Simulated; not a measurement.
Results of a calculation; reference values are marked as such.
Species: the molybdenum ion Mo+. Configuration: [Ar] 3d10 4p6 4d5 5d2 (not the ground configuration).

Code: a radial shooting solver on a logarithmic mesh with Libxc functionals. Model: Dirac Kohn-Sham, BLYP, spin-unpolarised, spherical densities, finite nucleus; open shells fill j = l - 1/2 first; Fermi nuclear charge, rms radius 4.4091 fm.

Energy parts (hartree):
| part | energy |
|---|---|
| total | -4043.84259 |
| kinetic | 4192.91987 |
| electron-nucleus | -9732.27534 |
| Hartree | 1618.65243 |
| exchange-correlation | -123.13955 |

Orbitals (lengths in bohr, moments of r in powers of bohr; <r^-3> diverges for s and p1/2; r(max) is where P^2 peaks; r(90%) holds 90 % of the orbital's charge):
\begin{tabular}{lrrrrrr}
orbital & occ. & eigenvalue (hartree) & r(90%) & <r^2> & r(max) & <r^-3> \\ \hline
1s1/2 & 2 & -729.3641 & 0.0630 & 0.001668 & 0.02287 & - \\
2s1/2 & 2 & -103.8968 & 0.237 & 0.02779 & 0.1297 & - \\
2p1/2 & 2 & -95.68325 & 0.214 & 0.02098 & 0.1009 & - \\
2p3/2 & 4 & -91.76351 & 0.220 & 0.02234 & 0.1047 & 2399 \\
3s1/2 & 2 & -18.54588 & 0.634 & 0.2105 & 0.3837 & - \\
3p1/2 & 2 & -15.41881 & 0.640 & 0.2085 & 0.3709 & - \\
3p3/2 & 4 & -14.77271 & 0.655 & 0.2188 & 0.3802 & 400.6 \\
3d3/2 & 4 & -9.23836 & 0.660 & 0.2047 & 0.3207 & 58.49 \\
3d5/2 & 6 & -9.11592 & 0.665 & 0.2080 & 0.3234 & 55.76 \\
4p1/2 & 2 & -2.34750 & 1.73 & 1.570 & 1.037 & - \\
4p3/2 & 4 & -2.24742 & 1.77 & 1.643 & 1.060 & 62.25 \\
4d3/2 & 4 & -0.88369 & 2.41 & 2.854 & 1.268 & 5.667 \\
4d5/2 & 1 & -0.87209 & 2.43 & 2.899 & 1.277 & 5.384 \\
5d3/2 & 2 & -0.17987 & 7.56 & 30.13 & 4.563 & 0.5198 \\
5d5/2 & 0 & -0.17881 & 7.59 & 30.42 & 4.587 & 0.4982 \\
\end{tabular}

The highest occupied level is 5d3/2 at -4.895 eV. The electron density at the nucleus is 9.063e+04 e/bohr^3. The density falls to 0.001 e/bohr^3 at r = 5.65 bohr. Summed over all electrons, <r^2> = 88.26 bohr^2, which gives a Langevin (diamagnetic) susceptibility term of -69.9 x 10^-6 cm^3/mol.

The run behind this took 0.17 s of wall time on one thread (processor not recorded).
